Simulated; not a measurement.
Values are calculated unless marked as measured or tabulated.
Isoelectronic series with 31 electrons, each ion in its NIST ground configuration. Code: a radial shooting solver on a logarithmic mesh with Libxc functionals. Model: scalar-relativistic Kohn-Sham, LDA (Slater exchange, Perdew-Wang correlation), spin-polarised, spherical densities, point nucleus; open shells are filled with parallel spins first (spin-orbit coupling, left out, can overturn this in heavy ions). Total energies (hartree) and orbital eigenvalues (eV) (* marks an orbital that is empty in some or all of the ions):

| ion | configuration | E (hartree) | 4d down* | 4d up* | 4p down* | 4p up | 4s down | 4s up | 3d down |
|---|---|---|---|---|---|---|---|---|---|
| Tm38+ | [Ar] 3d10 4s2 4p1 | -12677.0437 | -1525.061 | -1529.842 | -1689.076 | -1694.074 | -1822.698 | -1827.701 | -3059.844 |
| W43+ | [Ar] 3d10 4s2 4p1 | -14901.5255 | -1916.426 | -1921.724 | -2109.840 | -2115.389 | -2278.625 | -2284.168 | -3793.954 |
| Au48+ | [Ar] 3d10 4s2 4p1 | -17342.4902 | -2352.051 | -2357.876 | -2578.815 | -2584.927 | -2791.709 | -2797.797 | -4606.098 |
| Po53+ | [Ar] 3d10 4s2 4p1 | -20013.4123 | -2832.244 | -2838.610 | -3097.058 | -3103.744 | -3365.525 | -3372.159 | -5496.759 |
| Ac58+ | [Ar] 3d10 4s2 4p1 | -22930.7800 | -3357.355 | -3364.281 | -3665.747 | -3673.025 | -4004.494 | -4011.677 | -6466.473 |
| Pu63+ | [Ar] 3d10 4s2 4p1 | -26115.1212 | -3927.770 | -3935.279 | -4286.190 | -4294.080 | -4714.163 | -4721.892 | -7515.818 |
| Es68+ | [Ar] 3d10 4s2 4p1 | -29592.5759 | -4543.905 | -4552.026 | -4959.823 | -4968.351 | -5501.617 | -5509.888 | -8645.397 |
| Rf73+ | [Ar] 3d10 4s2 4p1 | -33397.4221 | -5206.196 | -5214.966 | -5688.215 | -5697.414 | -6376.149 | -6384.951 | -9855.816 |
| Mt78+ | [Ar] 3d10 4s2 4p1 | -37576.3818 | -5915.083 | -5924.550 | -6473.056 | -6482.972 | -7350.375 | -7359.683 | -11147.65 |

Cost: 9 timed runs behind this took 0.2 to 0.23 s of wall time each (median 0.21 s), on one thread (processor not recorded).
